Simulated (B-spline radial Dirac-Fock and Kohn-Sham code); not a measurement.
**Md²⁺ in Watson spheres of different radius**

These are calculated numbers from a radial atomic solver; the model is Dirac-Fock energy differences between relaxed states, corrected for Breit and QED terms. The ion, [Rn] 5f13, sits in a hollow sphere of charge Q = -2, a simple model of the Madelung potential. Inside the sphere an electron's potential energy is raised by the constant 14.40·|Q|/R eV, so binding energies fall by about that much as long as the orbitals stay inside.

```csv
radius (Å),14.40 |Q|/R (eV),1s (eV),2s (eV),2p1/2 (eV),2p3/2 (eV),3s (eV),3p1/2 (eV),3p3/2 (eV),3d3/2 (eV),3d5/2 (eV),4s (eV),4p1/2 (eV),4p3/2 (eV),4d3/2 (eV),4d5/2 (eV),5s (eV),5p1/2 (eV),5p3/2 (eV),5d3/2 (eV),5d5/2 (eV),5f (eV),6s (eV),6p1/2 (eV),6p3/2 (eV)
1.6,18.00,145523.9,28399.2,27440.0,21357.4,7448.4,7010.8,5564.4,4893.5,4620.7,2031.9,1828.1,1430.5,1111.7,1041.5,477.2,391.3,289.5,162.6,147.3,6.32,67.92,40.20,23.69
3,9.60,145532.1,28407.4,27448.2,21365.6,7456.6,7019.0,5572.6,4901.7,4628.9,2040.0,1836.3,1438.7,1119.9,1049.7,485.3,399.5,297.7,170.7,155.5,14.52,76.15,48.43,31.90
```

From the smallest to the largest radius 1s moves by +8.2 eV, while the constant potential alone would give +8.4 eV; the difference comes from charge outside the sphere and its screening.
